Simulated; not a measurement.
Calculated with an electronic-structure code (gas phase, PBE0-D4/def2-TZVP geometries, no zero-point term in ΔE). CBS: MP2 limit from def2 TZ/QZ plus the TZ coupled-cluster correction, frozen cores. DFT in def2-TZVPP. B3LYP here is the variant with VWN-RPA as its local correlation; programs differ in this. Each species was taken in one conformer, which may not be the lowest.

`C=N/C=N/[SiH3]` + `O[Si]1(Cl)CO1` → `[SiH3]O[Si]1(Cl)CO1` + `C=NC=N`  (ligand exchange at the Si–N bond)

`C=N/C=N/[SiH3]`:

```xyz
11

C     1.695    1.335    1.228
N     1.680    0.904    0.043
C     0.502    0.372   -0.473
N    -0.142   -0.556    0.087
Si   -1.545   -1.309   -0.599
H     0.800    1.355    1.859
H     2.630    1.701    1.649
H     0.248    0.810   -1.449
H    -1.933   -0.700   -1.907
H    -1.267   -2.753   -0.799
H    -2.667   -1.159    0.361
```

`O[Si]1(Cl)CO1`:

Z-matrix (Å, degrees):
```
Si
Cl 1 2.016
C 1 1.788 2 122.4
O 1 1.620 2 106.0 3 159.3
O 1 1.631 2 119.1 3 -61.9
H 3 1.087 1 122.5 2 -6.6
H 3 1.088 1 123.2 2 159.5
H 4 0.960 1 116.6 2 168.4
```

`[SiH3]O[Si]1(Cl)CO1`:

Cartesian coordinates in Å:
```
Si 0.216 1.708 -1.517
O 0.296 0.422 -0.490
Si -0.280 -0.396 0.759
Cl -1.960 0.514 1.440
C 0.091 -2.105 1.108
O 0.753 -0.973 1.875
H -0.787 2.684 -1.024
H -0.173 1.210 -2.857
H 1.557 2.334 -1.572
H 0.814 -2.673 0.527
H -0.528 -2.724 1.753
```

`C=NC=N`:

Z-matrix (Å, degrees):
```
C
N 1 1.265
H 1 1.098 2 123.1
H 1 1.088 2 119.4 3 180.0
C 2 1.407 1 116.1 3 0.0
N 5 1.259 2 123.9 1 180.0
H 5 1.098 2 116.8 1 -0.0
H 6 1.022 5 109.2 2 -0.0
```

| level | ΔE (kcal/mol) |
| --- | --- |
| PBE-D4 | -12.4 |
| B3LYP | -14.9 |
| HF/def2-TZVPP | -18.1 |
| SCS-MP2/def2-TZVPP | -15.6 |

**Question.** What does CCSD(T)/CBS give? (Estimate.)

**Answer.** Computed: -15.5 kcal/mol. The listed levels differ from it by 3.1, 0.6, -2.6, -0.1 kcal/mol.

Largest T1 diagnostic among the species: 0.015.

From PBE to PBE0 (25 % exact exchange), in def2-TZVPP and without D4, ΔE moves by −1.2 kcal/mol. In def2-TZVPP, CCSD(T) changes the Hartree–Fock value by +2.5 kcal/mol (the triples alone add +0.5 kcal/mol) and MP2 changes it by +3.6 kcal/mol.

CCSD(T)/CBS has its own doubt, a few kJ/mol and more with outer-core shells, so smaller differences from it don't rank the levels.

Wall times of runs on species here (8 to 11 atoms): PBE-D4/def2-TZVPP single point (4 runs), 2.6 to 3.1 s each on 2 to 4 threads; PBE0-D4/def2-TZVPP single point (4 runs), 2.5 to 4.4 s each on 2 to 4 threads; PBE0-D4/def2-TZVP relaxation (4 runs), 19 s to 1.9 min each on 2 to 4 threads; PBE0-D4/def2-TZVP vibrational analysis (2 runs), 77 s to 2.3 min each on 2 threads; CCSD(T)/def2-TZVPP single point (4 runs), 31 s to 5 min each on 2 to 4 threads. They ran on Arm Neoverse V1 or Arm Neoverse V2 (where recorded). Some hosts were shared with other jobs. The program was a development build.
